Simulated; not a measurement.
Reactions of H6S2Si2, SMILES `[SiH3]SS[SiH3]`.

Calculated with an electronic-structure code (gas phase, PBE0-D4/def2-TZVP geometries, no zero-point term in ΔE). CBS: MP2 limit from def2 TZ/QZ plus the TZ coupled-cluster correction, frozen cores. Functionals use def2-TZVPP. def2 core potentials past Kr. For Cd, Ge, I, In, Se outer-core shells are correlated without core-valence functions, which leaves a few kJ/mol of doubt a bond. Scalar relativity is left out up to krypton. One conformer a species, not always the lowest.

```tsv
reaction	CCSD(T)/CBS(def2) (kcal/mol)
`[SiH3]SS[SiH3]` + `[CH2]1[AlH][SiH2]1` → `[SiH3][SiH]1[CH2][AlH]1` + `[SiH3]SS`	?
`[SiH3]SS[SiH3]` + `[OH][Cd][OH]` → `[OH][Cd][O][SiH3]` + `[SiH3]SS`	-10.6
`[SiH3]SS[SiH3]` + `[OH][In]([F])[SH]` → `[F][In]([SH])[O][SiH3]` + `[SiH3]SS`	-9.2
`[SiH3]SS[SiH3]` + `[SiH3][SeH]` → `[SiH3][SiH2][SeH]` + `[SiH3]SS`	13.4
`[SiH3]SS[SiH3]` + `[OH][GeH]([F])[SH]` → `[OH][GeH]([F])[S][SiH3]` + `[SiH3]SS`	?
`[SiH3]SS[SiH3]` + `IC1CO1` → `[SiH3][C@H]1O[C@@H]1I` + `[SiH3]SS`	16.6
`[SiH3]SS[SiH3]` + `[CH3][GeH]([F])[Cl]` → `[CH3][Ge]([F])([SiH3])[Cl]` + `[SiH3]SS`	10.4
`[SiH3]SS[SiH3]` + `C=C(O)F` → `C=C(F)O[SiH3]` + `[SiH3]SS`	-5.6
`[SiH3]SS[SiH3]` + `[CH3][Al]([OH])[OH]` → `[CH3][Al]([OH])[O][SiH3]` + `[SiH3]SS`	?
`[SiH3]SS[SiH3]` + `[CH]1=[CH][GeH2]1` → `[SiH3][C]1=[CH][GeH2]1` + `[SiH3]SS`	8.7
```

(1) Fill in the missing values. (Best estimate.)

Largest T1 diagnostic: 0.017, for `[OH][Cd][OH]`.

Results:

(1) The calculation gave: `[SiH3]SS[SiH3]` + `[CH2]1[AlH][SiH2]1` → `[SiH3][SiH]1[CH2][AlH]1` + `[SiH3]SS`: +10.7 kcal/mol; `[SiH3]SS[SiH3]` + `[OH][GeH]([F])[SH]` → `[OH][GeH]([F])[S][SiH3]` + `[SiH3]SS`: -0.4 kcal/mol; `[SiH3]SS[SiH3]` + `[CH3][Al]([OH])[OH]` → `[CH3][Al]([OH])[O][SiH3]` + `[SiH3]SS`: -11.8 kcal/mol.

Wall-clock times of runs on species here (5 to 12 atoms): PBE0-D4/def2-TZVPP single point (22 runs), 0.5 to 6.5 s each on 2 to 4 threads, plus one NVIDIA H100 GPU for one of the runs; CCSD(T)/def2-TZVPP single point (22 runs), 3.7 s to 7.3 min each on 2 to 4 threads, plus one NVIDIA H100 GPU for 2 of the runs. They ran on various AMD EPYC, Arm Neoverse and Intel Xeon processors (where recorded). Some hosts and some GPUs were shared, so the times are rough. The program was a development build.
